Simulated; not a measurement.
Program: an electronic-structure code. Geometries: PBE0-D4/def2-TZVP. ΔE: electronic, gas phase. CCSD(T)/CBS adds triple-zeta CCSD(T) − MP2 to the extrapolated MP2 energy (def2 sets, frozen cores). This one scheme is used for every species. Functionals use def2-TZVPP. B3LYP here is the variant with VWN-RPA as its local correlation; programs differ in this. Each species was taken in one conformer, which may not be the lowest.

Reaction (substitution at a C–C bond): `BCC(O)=S` + `BNC` → `BCN(B)C` + `OC=S`

```tsv
level	ΔE (kJ/mol)
PBE-D4	56.9
B3LYP-D4	54.5
r2SCAN	60.9
MP2/def2-TZVPP	56.1
```

Q: What does CCSD(T)/CBS give? (Best estimate.)

A: the program gave: +55.4 kJ/mol. The listed levels differ from it by 1.5, -0.9, 5.5, 0.7 kJ/mol.

Largest T1 diagnostic among the species: 0.018.

In def2-TZVPP, CCSD(T) changes the Hartree–Fock value by −6.3 kJ/mol (the triples alone add −0.4 kJ/mol) and MP2 changes it by −3.5 kJ/mol.

CCSD(T)/CBS has its own doubt, a few kJ/mol and more with outer-core shells, so smaller differences from it don't rank the levels.

Wall times of runs on species here (5 to 14 atoms): PBE0-D4/def2-TZVPP single point (4 runs), 0.85 to 2.6 s each; CCSD(T)/def2-TZVPP single point (4 runs), 5 s to 2.6 min each. They ran on 2 to 4 threads of various Arm Neoverse and Intel Xeon processors. The hosts were shared, and the program was a development build.
